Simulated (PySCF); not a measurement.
NICS in isomers of C5H10N2OSi.

NICS = −σ at a ghost point: NICS(0) at the centroid of the ring atoms, NICS(1) 1 Å to either side along the normal of their mean plane, zz for the tensor component along that normal. Level: GIAO CAM-B3LYP/pcSseg-1 (PySCF, non-relativistic, gas phase) on the PBE0-D3(BJ)/def2-SVP geometries, one conformer each. Atom numbers follow the mapped SMILES.

Problem. Order these rings by mean NICS(1)zz, lowest (most negative) first (ppm).
A. ring N5–C6–C7–N8–C9 in `[CH3:1][CH2:2][O:3][SiH2:4][n:5]1[cH:6][cH:7][n:8][cH:9]1`
B. ring C4–C5–N6–C7–N8 in `[CH3:1][O:2][CH2:3][c:4]1[cH:5][n:6][cH:7][n:8]1[SiH3:9]`
C. ring C3–C6–C7–N8–Si9 in `[CH3:1][O:2][C@:3]1([C:4]#[N:5])[CH2:6][CH2:7][NH:8][SiH2:9]1`
D. ring N5–C6–C7–C8–C9 in `[N:1]#[C:2][Si@@H:3]([OH:4])[N:5]1[CH2:6][CH2:7][CH2:8][CH2:9]1`
E. ring C5–C6–C7–C8–O9 in `[CH3:1][NH:2][Si@@H:3]([NH2:4])[c:5]1[cH:6][cH:7][cH:8][o:9]1`

Solution. A (-30.6), B (-28.4), E (-27.0), D (-4.7), C (-2.5).

| SMILES | ring | NICS(0) | NICS(1) | NICS(1)zz | HOMA | rms pucker (Å) | ring atoms with four or more neighbours |
| --- | --- | --- | --- | --- | --- | --- | --- |
| CCO[SiH2]n1ccnc1 | 5-membered ring with 2 N; formal bonds all aromatic | -12.0 | -11.1 | -30.6 | 0.86 | 0.00 | 0 |
| COCc1cncn1[SiH3] | 5-membered ring with 2 N; formal bonds all aromatic | -11.0 | -10.6 | -28.4 | 0.87 | 0.00 | 0 |
| CN[Si@@H](N)c1ccco1 | 5-membered ring with O; formal bonds all aromatic | -11.4 | -10.7 | -27.0 | 0.36 | 0.00 | 0 |
| N#C[Si@@H](O)N1CCCC1 | 5-membered ring with N; formal bonds all single | -7.3 | -3.5 | -4.7 | – | 0.17 | 4 |
| CO[C@]1(C#N)CCN[SiH2]1 | 5-membered ring with N and Si; formal bonds all single | -5.7 | -3.1 | -2.5 | – | 0.19 | 4 |

NICS(0) gives another order. The isotropic NICS(1) gives another order. HOMA uses Krygowski's 1993 parameters; it is left out where a ring has a four-coordinate atom, a triple bond, no multiple bond or a kind of bond without parameters. NICS(1) and NICS(1)zz are means over the two faces.

Run times: 5 timed runs behind this (CAM-B3LYP/pcSseg-1 NMR shielding; inputs of 19 atoms) needed 83 s to 2.4 min of wall time each (median 1.7 min), on one thread of various AMD EPYC, Arm Neoverse and Intel Xeon processors. The machines were shared with other jobs, which can slow a run.
